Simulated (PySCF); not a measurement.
# Structure from NMR data

An unknown has the formula C$_{7}$H$_{9}$FOSi. Its calculated NMR data are:

¹H NMR (600 MHz, computed): δ 7.60 (m, 1H), 7.18 (d, 1H), 7.05 (m, 1H), 6.82 (m, 1H), 5.94 (m, 2H), 5.17 (s, 3H).

¹³C{¹H} NMR (computed): δ 163.2 (C), 146.2 (C), 135.4 (CH), 123.8 (CH), 119.4 (CH), 113.6 (CH), 86.6 (CH2).

All values are calculated (PySCF 2.14.0 with density-fitted response routines): shieldings: GIAO PBE0/pcSseg-1, GFN2-xTB geometry. Single conformer, fast rotation and ring inversion assumed for equivalent nuclei, non-relativistic, isolated molecule.

Shifts are taken against calculated references (same method and geometry level): ¹H (σref 31.72), ¹³C (σref 186.93) vs TMS.

Q: What is the structure?

A: 
- Rings plus π bonds: 4 (1 ring in the answer).
- 7 carbon signals for 7 carbons: no two carbons are equivalent.
- Carbon types of the structure: 2 × C, 4 × CH, 1 × CH2, leaving 3 H on heteroatoms.
- δC 163.2: aromatic carbon bearing oxygen; the electronegative substituent deshields the carbon that carries it.
- δC 146.2: substituted aromatic carbon.
- δC 135.4, 123.8, 119.4, 113.6: aromatic CH.
- δC 86.6: sp3 CH2 bonded to F, on an aromatic ring; deshielded by the electronegative neighbour.
- δH 7.60, 7.18, 7.05, 6.82: hydrogen on an aromatic CH.
- δH 5.94: hydrogen on an sp3 CH2 bonded to F, on an aromatic ring; its carbon carries F, an electronegative neighbour.
- δH 5.17: hydrogen on a silicon bonded to O.

The compound is SMILES [SiH3]Oc1cccc(CF)c1.

This is the structure that produced the data.

Splittings by ¹⁹F in the carbon and heteronuclear signals aren't shown, as no couplings were computed. Shifts are as computed. Against solution values, carbons near 30 ppm lie about +3 ppm off and those near 130 ppm about +5 ppm. Of 1211 compounds with measured shifts, 218 miss one by over three times the rms of a fit or turn the order of signals round; such compounds aren't used in these exercises. No couplings were computed; multiplicities are counted from neighbouring protons, with m where these are inequivalent, close in shift, in a saturated or five-membered ring or joined by F or P, and br s for small geminal =CH2 splittings.

The PBE0/pcSseg-1 NMR shielding run behind this (19 atoms in its input) took 43 s of wall time on one thread of Arm Neoverse V1, with a peak memory of 1 GiB. The host was shared with other jobs, which can slow a run.
